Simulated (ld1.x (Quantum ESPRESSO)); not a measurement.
**Building the TM potential for protactinium (LDA (PZ), scalar-relativistic).**

ld1.x (Quantum ESPRESSO) 7.5 input, shortened:

```
&input
   title='Pa', zed=91., rel=1, dft='PZ', iswitch=3,
   config='[Rn] 5f2 6d1 7s2 7p0'
 /
 &inputp
   pseudotype=2, tm=.true., lloc=0,
   nlcc=.false.
 /
4
6P  2  1   6.00   0.00  2.40  2.40  0.0
6D  3  2   1.00   0.00  3.90  3.90  0.0
5F  4  3   2.00   0.00  1.45  1.45  0.0
6S  1  0   2.00   0.00  2.20  2.20  0.0
 &test
   configts(1)='5f2 6s2 6p6 6d1 7s2 7p0'
 /
```

Occupied shells without a wave of their own: 7s. They enter only through the test configuration that unscreens the potential.

All-electron outer shells of the reference configuration (LDA (PZ), scalar-relativistic, ld1.x):

```tsv
shell	level (eV)	outermost node (bohr)	outermost maximum (bohr)
5p	-196.88	0.41	0.71
5d	-93.14	0.43	0.82
6s	-45.90	0.80	1.39
6p	-22.53	0.91	1.65
7s	-4.33	1.79	3.54
6d	-2.51	1.10	2.49
5f	-2.50	0.45	1.11
7p	-1.24	2.27	5.02
```

Results:

```
Largest excitation error : +1846 meV (all-electron minus pseudo) for 5f2 6s2 6p6 6d0 7s0 7p0, out of 7 test configurations
```

A Bessel basis up to 400 Ry misses an occupied level by 0.08 Ry, so cutoffs and ghosts were not judged. The potential misses its own reference levels by up to 1.7 eV, so it is not fit for use.

Generation and tests took about 3.9 s on one core of a shared server CPU.
